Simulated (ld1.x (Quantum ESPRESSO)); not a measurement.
Building the RRKJ potential for neodymium (Nd) (LDA (PZ), scalar-relativistic).

ld1.x (Quantum ESPRESSO) 7.5 was run on this input:

```
&input
   title='Nd', zed=60., rel=1, dft='PZ', iswitch=3,
   config='[Xe] 4f4 5d0 6s2 6p0',
   nld=4, rlderiv=2.55, eminld=-11.0, emaxld=5.0, deld=0.04
 /
 &inputp
   pseudotype=2, tm=.false., rho0=0.01, lloc=1,
   nlcc=.true.,
   file_pseudopw='Nd.UPF', file_wfcaegen='ae.wfc', file_wfcncgen='nc.wfc', file_beta='beta', file_chi='chi'
 /
4
5S  1  0   2.00   0.00  1.70  1.70  0.0
4D  3  2  10.00   0.00  0.85  0.85  0.0
4F  4  3   4.00   0.00  1.30  1.30  0.0
5P  2  1   6.00   0.00  2.35  2.35  0.0
 &test
   configts(1)='4d10 4f4 5s2 5p6 5d0 6s2 6p0'
 /
```

Command:

```bash
ld1.x < Nd.in > Nd.out
```

Output (shortened: banner, matrices, multipoles, cross overlaps and the repeated all-electron block are left out):

```
[... start of the log left out ...]
      Wfc   4F  rcut= 1.291  Estimated cut-off energy=      177.21 Ry
      This function has    0 nodes for 0 < r <    1.291

       Warning: n=2, l=0 expected 1 nodes, found 2
       Setting wfc to zero for this iteration
       (This warning will only be printed once per wavefunction)

     ------------------- End of pseudopotential generation -------------------

     Computing logarithmic derivative in   2.55212
     Message from routine compute phi:
     negative determinant

      ld=  -0.176870 f2ae  0.065803 faenor  0.586560

       Warning: n=3, l=2 expected 0 nodes, found 1
       Setting wfc to zero for this iteration
       (This warning will only be printed once per wavefunction)

       Warning: n=4, l=3 expected 0 nodes, found 1
       Setting wfc to zero for this iteration
       (This warning will only be printed once per wavefunction)

       Warning: n=1, l=0 expected 0 nodes, found 2
       Setting wfc to zero for this iteration
       (This warning will only be printed once per wavefunction)

     [... 2 repeated lines left out ...]
       (This warning will only be printed once per wavefunction)

 %%%%%%%%%%%%%%%%%%%%%%%%%%%%%%%%%%%%%%%%%%%%%%%%%%%%%%%%%%%%%%%%%%%%%%%%%%%%%%
     Error in routine run_pseudo (1):
     Errors in PS-KS equation
 %%%%%%%%%%%%%%%%%%%%%%%%%%%%%%%%%%%%%%%%%%%%%%%%%%%%%%%%%%%%%%%%%%%%%%%%%%%%%%

     stopping ...
```

The run stopped because the pseudo-atom solver did not find the valence states with the expected number of nodes, which is the usual sign of a ghost state.

The run took about 1.1 s on one core of a shared server CPU.
